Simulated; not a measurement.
Reactions of CH$_{7}$B$_{2}$FSi, SMILES `B[SiH](B)CF`.

Isolated molecules relaxed with PBE0-D4/def2-TZVP; ΔE leaves out vibrations. CCSD(T)/CBS adds triple-zeta CCSD(T) − MP2 to the extrapolated MP2 energy (def2 sets, frozen cores). DFT in def2-TZVPP. B3LYP here is the variant with VWN-RPA as its local correlation; programs differ in this. For As, Br outer-core shells are correlated without core-valence functions, which leaves a few kJ/mol of doubt a bond. Scalar relativity is left out up to krypton. Each species was taken in one conformer, which may not be the lowest.

```csv
reaction,r2SCAN-D4 (kJ/mol),MP2/CBS(def2) (kJ/mol),CCSD/CBS(def2) (kJ/mol),B3LYP-D4 (kJ/mol)
`B[SiH](B)CF` + `C=C[SiH2]N` → `BN[SiH2]C=C` + `B[SiH2]CF`,-153,-164,-158,-159
`B[SiH](B)CF` + `CCN` → `BNCC` + `B[SiH2]CF`,-171,-180,-173,-177
`B[SiH](B)CF` + `OCCCF` → `FCCCOCF` + `B[SiH2]B`,1,9,8,3
`B[SiH](B)CF` + `SBS` → `BSBS` + `B[SiH2]CF`,-90,-103,-93,-92
`B[SiH](B)CF` + `CN[SiH2]Cl` → `BN(C)[SiH2]Cl` + `B[SiH2]CF`,-149,-163,-154,-154
`B[SiH](B)CF` + `[OH][AlH][CH2]S` → `B[O][AlH][CH2]S` + `B[SiH2]CF`,-152,-159,-157,-161
`B[SiH](B)CF` + `C=CCN` → `BNCC=C` + `B[SiH2]CF`,-178,-186,-178,-183
`B[SiH](B)CF` + `C[SiH2]BO` → `B[SiH](B)[SiH2]C` + `OBCF`,-77,-72,-64,-69
`B[SiH](B)CF` + HBr → `B[SiH2]CF` + `BBr`,-99,-113,-105,-100
`B[SiH](B)CF` + `[SiH3]C[AsH2]` → `B[AsH]C[SiH3]` + `B[SiH2]CF`,-37,-50,-41,-36
```

Question: Give the CCSD(T)/CBS values in the same order. (Estimate.)

Answer: The calculation gave: -158, -173, 6, -95, -155, -154, -179, -68, -105, -42 kJ/mol.

Largest T1 diagnostic: 0.015, for `B[SiH2]B`.

Wall times of runs on species here (2 to 15 atoms): PBE0-D4/def2-TZVPP single point (24 runs), 0.5 to 6.5 s each on 2 to 4 threads, plus one NVIDIA H100 GPU for one of the runs; PBE0-D4/def2-TZVP vibrational analysis (18 runs), 3.5 s to 5.3 min each on 2 to 4 threads. They ran on various AMD EPYC, Arm Neoverse and Intel Xeon processors (where recorded). Some hosts and some GPUs were shared with other jobs. The program was a development build.
